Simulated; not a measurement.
Input:
A basis named .json is the Basis Set Exchange file of that set.

Input:
```yaml
crystal:
  periodic: [false, false, false]
  atoms:
    - {symbol: N, position_ang: [-0.00000000, -0.00000000, -0.90472069]}
    - {symbol: P, position_ang: [0.00000000, 0.00000000, 0.55016401]}
    - {symbol: H, position_ang: [-0.00000000, -0.00000000, -1.91941528]}
basis:
  gaussian:
    orbitals: aug-cc-pV_D+d_Z.json
total_charge: 1
magnetization: {spin_polarized: false}
correlation: {method: ccsd_t, electrons: outside_noble_gas}
output: {forces: true}
```

Problem. What final total energy does it print?

Solution. -395.78837 Eh (CCSD(T)/aug-cc-pV(D+d)Z). The basis has 64 functions.

It need not be the lowest isomer of its formula.
